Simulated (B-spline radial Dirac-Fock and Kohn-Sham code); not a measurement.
**Auger decay of the N5 hole in Cf²⁺**

System: californium as Cf²⁺, [Rn] 5f10.

Calculated with a radial finite-basis atomic code, using one-electron (LDA, Dirac) transition rates at Dirac-Fock energies. Kinetic energies are configuration averages from the vacuum level; the two-hole energies are estimated from single-hole states.

```
transition  kinetic energy (eV)  width (meV)  share (%)
   N5-N7O2                27.51          944       14.3
   N5-N6O3                96.88          110        1.7
   N5-N7O3                112.8          834       12.7
   N5-N6O5                229.3          748       11.4
   N5-N7O4                232.1          827       12.6
   N5-N7O5                245.3         1450       21.9
   N5-N7P1                319.7          168        2.6
   N5-N7P2                346.0          147        2.2
   N5-O1O5                347.5         94.3        1.4
   N5-N7P3                360.8          114        1.7
   N5-N7O7                376.1         88.0        1.3
   N5-O2O5                426.3         88.1        1.3
   N5-O3O5                511.5          114        1.7
   N5-O4O5                628.2          116        1.8
   N5-O5O5                641.1          128        1.9
   N5-O5O7                770.7         79.8        1.2
```

Coster-Kronig rates are the weakest part of this model and often come out 1.5 to 2.5 times too large. The listed channels hold 92 % of the non-radiative rate. Summed by principal shells, of 6.59 eV in all: NNO 78.6 %, NOO 13.4 %, NNP 7.1 %, NOP 0.9 %.
